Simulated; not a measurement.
Np3+, 90 electrons, occupied as [Rn] 5f4 (the NIST ground configuration). Calculated with a radial shooting solver on a logarithmic mesh with Libxc functionals: Dirac Kohn-Sham, PBE, spin-unpolarised, spherical densities, point nucleus; open shells are shared between the two j in proportion to 2j + 1.

Normalised radial functions P(r) = r R(r) (large component), r in bohr:

r,5f5/2,5f7/2
0.0006214,0.0000,0.0000
0.0008355,0.0000,0.0000
0.001123,0.0000,0.0000
0.00151,0.0000,0.0000
0.00203,0.0000,0.0000
0.002708,0.0000,0.0000
0.003641,0.0000,0.0000
0.004895,0.0000,0.0000
0.006581,0.0000,0.0000
0.008849,0.0001,0.0001
0.0118,0.0003,0.0002
0.01587,0.0008,0.0006
0.02133,0.0021,0.0017
0.02868,0.0055,0.0047
0.03856,0.0140,0.0123
0.05143,0.0328,0.0296
0.06915,0.0731,0.0674
0.09297,0.1473,0.1380
0.125,0.2605,0.2478
0.1667,0.3850,0.3713
0.2241,0.4564,0.4474
0.3013,0.3686,0.3713
0.4051,0.0667,0.0847
0.5447,-0.3744,-0.3457
0.7265,-0.7548,-0.7270
0.9768,-0.9196,-0.9040
1.313,-0.8340,-0.8346
1.766,-0.6044,-0.6169
2.374,-0.3511,-0.3670
3.166,-0.1619,-0.1743
4.257,-0.0520,-0.0582
5.723,-0.0101,-0.0118

5f5/2: eigenvalue -27.424 eV, 1 radial node at r = 0.425 bohr, <r> = 1.34 bohr, 90 % of the charge inside 2.13 bohr. 5f7/2: eigenvalue -26.420 eV, 1 radial node at r = 0.432 bohr, <r> = 1.37 bohr, 90 % of the charge inside 2.19 bohr.

Run time: the run behind this took 0.2 s on one thread (processor not recorded).
